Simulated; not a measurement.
Cu(PH3)(OMe) (CH₆CuOP), relaxed as a singlet with RKS PBE0-D4/def2-SVP, starting from the GFN2-xTB geometry. Force threshold 0.02 eV/Å.

Start:

Cartesian coordinates in Å:
```
Cu -0.354 -0.440 -0.085
P 0.262 -2.238 0.915
H 1.547 -2.724 0.768
H -0.360 -3.451 0.697
H 0.251 -2.334 2.294
O -0.850 1.026 -0.901
C -0.246 2.269 -0.913
H -0.191 2.716 0.093
H -0.837 2.943 -1.549
H 0.779 2.233 -1.319
```

```
step  energy (eV)  largest force component (eV/Å)  SCF passes
   1  -57085.9828                           1.009          28
   2  -57086.0699                           0.551          34
   3  -57086.0822                           0.221          34
   4  -57086.0833                           0.024          28
   5  -57086.0834                           0.015          27
```

Force components are those of the run's own axes.

End:

```xyz
10

Cu   -0.3038   -0.4497   -0.0490
P     0.2725   -2.2704    0.9331
H     1.5947   -2.7583    0.7587
H    -0.4166   -3.4817    0.6579
H     0.2317   -2.3458    2.3509
O    -0.8406    1.0240   -0.8938
C    -0.2641    2.2665   -0.9245
H    -0.1930    2.7665    0.0711
H    -0.8518    2.9635   -1.5628
H     0.7711    2.2854   -1.3418
```

By distances, no bond broke or formed. The bond that changes most is P2–H4, from 1.38 to 1.42 Å (atoms count from 1).

No frequencies were taken in this run, so the end may be a saddle point.

Hardware: 4 threads of AMD EPYC 7571 on a shared host. Wall time 25 s.
